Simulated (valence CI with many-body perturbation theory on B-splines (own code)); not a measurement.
**Db+: calculated level list**

Calculated by relativistic CI+MBPT: four valence electrons over a frozen Dirac-Fock core [Rn] 5f14, a basis of 7 s, 7 p, 8 d, 6 f, 4 g, 1 h functions for each j, with the one-electron correlation potential Σ1 (screened to all orders), the two-electron term Σ2, the three-electron term Σ3, Breit, model QED; selected single and double excitations, second order for the rest, scaled by the run's own slope (own B-spline code, finite nucleus).

For open d shells near neutrality this method errs by about 400 cm⁻¹ on average, and by 1,000 to 3,000 in the worst levels. Among the levels kept, up to 400 cm⁻¹ of a level comes from second order outside the variational space, and about a tenth of that is noise between levels of different J, which matters for small intervals.

Levels 136 to 180 of 209, with energies above the lowest level, 6d2 7s2 3F_2. "Leading %" is the weight of the configuration and term that name the level; weights of strongly mixed levels are sums over their largest components and can fall short. Lifetimes count E1, E2, E3, M1 and M2 decay at the calculated energies, and are blank where another channel may lead or the interval is too uncertain; long ones can be off by a factor of two.

| No. | Configuration | Term | J | E (cm⁻¹) | Leading % | Second component | Lifetime | g |
| --- | --- | --- | --- | --- | --- | --- | --- | --- |
| 136 | 6d2 7s 7p | 5D° | 4 | 65512 | 31 | 8 % 6d3 7p 5D° | 3.68 ns | 1.312 |
| 137 | 6d2 7s 7p | 3D° | 3 | 65536 | 46 |  | 2.30 ns | 1.292 |
| 138 | 6d4 | 3F | 4 | 66000 | 54 | 29 % 6d4 1G | 3.55 μs | 1.147 |
| 139 | 6d2 7s 7p | 3P° | 2 | 66091 | 28 | 16 % 6d2 7s 7p 3D° | 3.21 ns | 1.284 |
| 140 | 6d3 7p | 5D° | 1 | 66465 | 14 | 12 % 6d3 7p 5F° | 2.10 ns | 1.150 |
| 141 | 6d2 7s 7p | 3G° | 4 | 67460 | 28 | 16 % 6d3 7p 5G° | 1.74 ns | 1.117 |
| 142 | 6d2 7s 7p | 3D° | 1 | 67502 | 33 | 16 % 6d 7s2 7p 1P° | 1.14 ns | 0.767 |
| 143 | 6d4 | 1S | 0 | 67558 | 52 | 27 % 6d4 3P | 68.3 ns |  |
| 144 | 7s2 7p2 | 3P | 0 | 67633 | 55 | 12 % 7s2 7p2 1S | 6.24 ns |  |
| 145 | 6d2 7s 7p | 3G° | 5 | 67653 | 64 | 8 % 6d2 7s 7p 5F° | 4.05 ns | 1.205 |
| 146 | 6d2 7s 7p | 3F° | 3 | 68090 | 19 | 15 % 6d2 7s 7p 1F° | 1.52 ns | 1.063 |
| 147 | 6d3 7p | 5D° | 0 | 68373 | 48 | 12 % 6d2 7s 7p 3P° | 1.79 ns |  |
| 148 | 6d4 | 3F | 2 | 68549 | 65 | 10 % 6d4 3P | 133 ns | 0.821 |
| 149 | 6d3 7p | 5D° | 2 | 68570 | 23 | 17 % 6d2 7s 7p 1D° | 2.76 ns | 1.202 |
| 150 | 6d2 7s 7p | 3S° | 1 | 68646 | 26 | 16 % 6d3 7p 5P° | 1.13 ns | 1.600 |
| 151 | 6d2 7s 7p | 3D° | 2 | 69545 | 13 | 13 % 6d3 7p 5F° | 1.59 ns | 1.245 |
| 152 | 6d4 | 3F | 3 | 69567 | 37 | 23 % 6d4 3D | 651 ns | 1.107 |
| 153 | 6d4 | 3P | 2 | 69857 | 63 | 10 % 6d4 3D | 523 ns | 1.415 |
| 154 | 6d3 7p | 3I° | 5 | 69941 | 18 | 12 % 6d2 7s 7p 5F° | 3.03 ns | 1.144 |
| 155 | 6d2 7s 7p | 3P° | 0 | 70003 | 56 | 12 % 6d3 7p 1S° | 5.66 ns |  |
| 156 | 6d 7s 7p2 | 5F | 1 | 70129 | 57 | 18 % 6d 7s 7p2 3D | 4.11 ns | 0.324 |
| 157 | 6d3 7p | 5D° | 1 | 70150 | 24 | 17 % 6d2 7s 7p 3D° | 1.41 ns | 0.971 |
| 158 | 6d2 7s 7p | 3D° | 2 | 70197 | 33 | 8 % 6d3 7p 5F° | 768 ps | 1.190 |
| 159 | 6d3 7p | 3H° | 4 | 70681 | 38 | 19 % 6d2 7s 7p 3G° | 1.66 ns | 0.970 |
| 160 | 6d2 7s 7p | 3D° | 2 | 70769 | 14 | 14 % 6d3 7p 5D° | 1.77 ns | 1.341 |
| 161 | 6d3 7p | 5G° | 5 | 70774 | 26 | 23 % 6d2 7s 7p 3H° | 2.65 ns | 1.108 |
| 162 | 6d2 7s 7p | 3D° | 1 | 70918 | 23 | 17 % 6d3 7p 5P° | 1.22 ns | 1.305 |
| 163 | 6d2 7s 7p | 3D° | 3 | 71018 | 16 | 12 % 6d2 7s 7p 3G° | 1.40 ns | 1.150 |
| 164 | 6d2 7s 7p | 3G° | 4 | 71215 | 24 | 20 % 6d2 7s 7p 1G° | 1.96 ns | 1.060 |
| 165 | 6d3 7p | 5D° | 0 | 71340 | 62 | 15 % 6d2 7s 7p 3P° | 1.15 ns |  |
| 166 | 6d 7s 7p2 | 5F | 2 | 71618 | 29 | 11 % 6d 7s 7p2 5D | 4.34 ns | 1.199 |
| 167 | 6d2 7s 7p | 3H° | 6 | 71767 | 58 | 16 % 6d3 7p 3H° | 6.26 ns | 1.179 |
| 168 | 6d4 | 3F | 4 | 71847 | 46 | 30 % 6d4 1G | 3.19 μs | 1.140 |
| 169 | 6d3 7p | 5F° | 3 | 71940 | 35 | 7 % 6d2 7s 7p 3D° | 1.11 ns | 1.220 |
| 170 | 6d3 7p | 5D° | 1 | 72190 | 35 | 10 % 6d2 7s 7p 3P° | 1.60 ns | 1.361 |
| 171 | 6d3 7p | 5F° | 2 | 72229 | 23 | 13 % 6d3 7p 5D° | 1.17 ns | 1.171 |
| 172 | 6d3 7p | 3G° | 3 | 72443 | 28 | 8 % 6d2 7s 7p 3F° | 1.20 ns | 1.007 |
| 173 | 6d2 7s 7p | 1P° | 1 | 72937 | 12 | 11 % 6d3 7p 5D° | 1.53 ns | 1.188 |
| 174 | 6d2 7s 7p | 3D° | 3 | 73082 | 32 | 14 % 6d2 7s 7p 5P° | 1.33 ns | 1.306 |
| 175 | 6d3 7p | 5F° | 4 | 73389 | 23 | 17 % 6d3 7p 5D° | 1.51 ns | 1.164 |
| 176 | 6d3 7p | 5P° | 2 | 73807 | 27 | 10 % 6d2 7s 7p 3D° | 1.15 ns | 1.407 |
| 177 | 6d 7s2 8s | 3D | 1 | 73870 | 46 | 24 % 6d2 7s 8s 5F | 1.68 ns | 0.376 |
| 178 | 6d2 7s 7p | 3F° | 3 | 74070 | 21 | 10 % 6d2 7s 7p 3D° | 2.87 ns | 1.267 |
| 179 | 6d2 7s 7p | 3F° | 4 | 74215 | 33 | 10 % 6d2 7s 7p 3G° | 1.58 ns | 1.146 |
| 180 | 6d4 | 1F | 3 | 74228 | 48 | 34 % 6d4 3F | 271 ns | 1.033 |

Names give the largest LS component (configuration and term), which can be under half, so a name can repeat, a term be missing and a line seem to break the LS rules; names also repeat where a configuration has a term twice.

Where two levels of one J and parity lie close, their mixing, g and order are uncertain.

Cost: the run behind this took 6.7 min of wall time on one thread of Intel Xeon at 2.3 GHz. The host was shared with other jobs, which can slow a run.
